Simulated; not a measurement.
C3H9FSi, SMILES `CC[SiH](C)F`, relaxed with RKS PBE0-D4/def2-TZVP in the Gaussian-basis code of the program from a PBE-D4/def2-SVP geometry. The force threshold is 0.005 eV/Å; the program also tests the step.

Charge 0, multiplicity 1.

Start:

```xyz
14

C     0.241   -1.593    0.866
C     1.104   -0.559    0.127
Si    0.137    0.605   -0.995
C    -1.170    1.580   -0.065
F    -0.631   -0.315   -2.133
H     0.855   -2.271    1.493
H    -0.500   -1.109    1.536
H    -0.327   -2.224    0.152
H     1.871   -1.065   -0.499
H     1.676    0.070    0.847
H     1.073    1.524   -1.735
H    -1.891    0.900    0.434
H    -0.699    2.213    0.716
H    -1.740    2.244   -0.745
```

| step | energy (eV) | largest force (eV/Å) | largest move (Å) |
| --- | --- | --- | --- |
| 1 | -13847.7060 | 1.161 | 0.000 |
| 2 | -13847.7680 | 0.696 | 0.026 |
| 3 | -13847.7817 | 0.120 | 0.021 |
| 4 | -13847.7821 | 0.017 | 0.006 |
| 5 | -13847.7821 | 0.005 | 0.003 |

End:

```xyz
14

C     0.240   -1.584    0.861
C     1.095   -0.557    0.121
Si    0.132    0.598   -0.980
C    -1.164    1.566   -0.067
F    -0.611   -0.288   -2.101
H     0.853   -2.250    1.473
H    -0.480   -1.102    1.528
H    -0.326   -2.205    0.163
H     1.844   -1.061   -0.500
H     1.663    0.056    0.832
H     1.057    1.513   -1.704
H    -1.880    0.904    0.426
H    -0.704    2.197    0.698
H    -1.717    2.214   -0.750
```

Hardware: 4 threads of an AMD EPYC 9R45 on a shared host. Wall time 8 s, peak host memory 0.62 GiB.
